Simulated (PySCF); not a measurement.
Static polarisabilities and like-pair C6 coefficients by linear response at CAM-B3LYP/def2-SVPD (PySCF, frozen core in the response, non-relativistic, gas phase), PBE0-D3(BJ)/def2-SVP geometries, one conformer each; atomic units unless stated. Spin–orbit coupling is left out although an atom past zinc is present.

```tsv
label	species	α	C6
P	`[C]=C=C=C=C=C=[C]` [singlet]	128.1	3333
Q	`C[Se][Se]CC(F)(F)F`	96.3	3565
R	`[BH3-][P@H+](C)C(F)=C(F)F`	84.1	2815
S	`[GeH3][c]1ccccn1`	94.9	3171
T	`[CH]([GeH3])(C(F)(F)F)[GeH3]`	87.9	2999
```

**Question.** Estimate the unlike-pair coefficients by the rule C6(AB) = 2·C6(AA)·C6(BB) / [C6(AA)·αB/αA + C6(BB)·αA/αB], and compare with the geometric mean, for PQ, PS, PT, QR, QS, QT, RT and ST.

**Answer.** 
```tsv
pair	combination rule	geometric mean	ratio
PQ	3278	3447	0.951
PS	3131	3251	0.963
PT	3002	3161	0.950
QR	3167	3168	1.000
QS	3359	3362	0.999
QT	3270	3270	1.000
RT	2905	2905	1.000
ST	3080	3083	0.999
```

The rule is exact for one-pole polarisabilities and never exceeds the geometric mean; the two meet where both partners have the same effective excitation energy. These unlike-pair values are estimates, not computed integrals.

Cost: 5 timed runs behind this (TDDFT CAM-B3LYP/def2-SVPD; inputs of 7 to 15 atoms) took 26 s to 11 min of wall time each (median 1.7 min), on one thread of various Arm Neoverse processors (where recorded). Some hosts were shared with other jobs.
